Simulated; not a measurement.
Reactions of CH8AlBSi2, SMILES `[AlH2][CH]1[SiH2]B1[SiH3]`.

Program: an electronic-structure code. Geometries: PBE0-D4/def2-TZVP. ΔE: electronic, gas phase. CBS: MP2 limit from def2 TZ/QZ plus the TZ coupled-cluster correction, frozen cores. This one scheme is used for every species. Functionals use def2-TZVPP. One conformer a species, not always the lowest. Close contacts that the SMILES don't draw, and that count in the energies: H···Al 1.99 Å in `[AlH2][CH]1[SiH2]B1[SiH3]`.

| reaction | CCSD(T)/CBS(def2) (eV) |
| --- | --- |
| `[AlH2][CH]1[SiH2]B1[SiH3]` + `C[SiH](O)F` → `C[SiH](F)[O][AlH2]` + `[SiH3]B1C[SiH2]1` | -0.76 |
| `[AlH2][CH]1[SiH2]B1[SiH3]` + `CCCS` → `CCC[S][AlH2]` + `[SiH3]B1C[SiH2]1` | -0.24 |
| `[AlH2][CH]1[SiH2]B1[SiH3]` + `BN` → `B[NH][AlH2]` + `[SiH3]B1C[SiH2]1` | 0.12 |
| `[AlH2][CH]1[SiH2]B1[SiH3]` + `[CH2]1[NH][AlH]1` → `[AlH2][N]1[CH2][AlH]1` + `[SiH3]B1C[SiH2]1` | ? |
| `[AlH2][CH]1[SiH2]B1[SiH3]` + H₂S → `[AlH2][SH]` + `[SiH3]B1C[SiH2]1` | ? |
| `[AlH2][CH]1[SiH2]B1[SiH3]` + `[OH][AlH2]` → `[AlH2][O][AlH2]` + `[SiH3]B1C[SiH2]1` | -0.72 |

Problem. Fill in the missing values. (Estimate.)

Solution. Computed: `[AlH2][CH]1[SiH2]B1[SiH3]` + `[CH2]1[NH][AlH]1` → `[AlH2][N]1[CH2][AlH]1` + `[SiH3]B1C[SiH2]1`: -0.15 eV; `[AlH2][CH]1[SiH2]B1[SiH3]` + H₂S → `[AlH2][SH]` + `[SiH3]B1C[SiH2]1`: -0.29 eV.

Largest T1 diagnostic: 0.015, for `[AlH2][CH]1[SiH2]B1[SiH3]`.

Wall-clock times of runs on species here (3 to 14 atoms): PBE0-D4/def2-TZVPP single point (14 runs), 0.25 to 4.9 s each; PBE0-D4/def2-TZVP vibrational analysis (11 runs), 2.9 s to 3.9 min each. They ran on 2 to 4 threads of various Arm Neoverse and Intel Xeon processors (where recorded). Some hosts were shared, and the program was a development build.
